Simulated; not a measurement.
Program: an electronic-structure code.

Input file:

```yaml
crystal:
  lattice:
    - [-2.29, -3.966396, 0.0]
    - [3.435, -1.983198, 0.0]
    - [0.0, 0.0, 7.17686]
  atoms:
    - { symbol: Be, position: [0.79749252, 0.5176303, 0.03331738] }
    - { symbol: Be, position: [0.5360414, 0.3587761, 0.27805091] }
    - { symbol: Be, position: [0.81617435, 0.47738858, 0.54577158] }
    - { symbol: Be, position: [0.51405533, 0.32557187, 0.78100303] }
    - { symbol: Be, position: [0.53004969, 0.03186785, 0.01831528] }
    - { symbol: Be, position: [0.32274734, 0.94564941, 0.2922753] }
    - { symbol: Be, position: [0.55324424, 0.04404465, 0.51092095] }
    - { symbol: Be, position: [0.28947896, 0.86312597, 0.80125145] }
    - { symbol: Be, position: [0.24711639, 0.51400538, 0.05105736] }
    - { symbol: Be, position: [-0.00834859, 0.30954374, 0.30041967] }
    - { symbol: Be, position: [0.26352519, 0.47878522, 0.50445143] }
    - { symbol: Be, position: [0.021768, 0.36181225, 0.79571306] }
    - { symbol: Be, position: [-0.02248649, 0.05876156, 0.04121664] }
    - { symbol: Be, position: [0.75191641, 0.82337333, 0.2918216] }
    - { symbol: Be, position: [0.00688354, -0.01424085, 0.53129249] }
    - { symbol: Be, position: [0.76399056, 0.84012561, 0.75004176] }
    - { symbol: H, position: [0.27951752, -0.1594076, 0.48489002] }
basis:
  ecutwfc: 420.0
kpoints:
  mp_grid: { grid: [2, 3, 2] }
hamiltonian:
  xc: lda
scf:
  occupations: { method: fermi_dirac, width: 0.1 }
  lower_state_search: "off"
  max_iter: 60
md:
  timestep: 0.5
  n_steps: 25
  ensemble: nve
  temperature: 1260.0
  initial_velocities: maxwell_boltzmann
  seed: 646267
  friction: 0.05
  temperature_schedule: [{ n_steps: 10, end_temperature: 100.0 }]
```

Run as:

```bash
$ dft run input.yaml --threads 1 --pin off --max-ram 3072MiB --backend cpu --events-out ev --progress --plain --runs-dir out
```

Q: What happens when this is run?

A: The program refused the input.

```
Error: invalid value for `md.friction`: only applies to ensemble: nvt_langevin or npt_langevin — drop it or switch ensemble
```

The LDA dynamics run behind this (17 atoms in its input) lasted 0.02 s of wall time on one thread of Arm Neoverse V2. The host was shared with other jobs. The program was a development build.
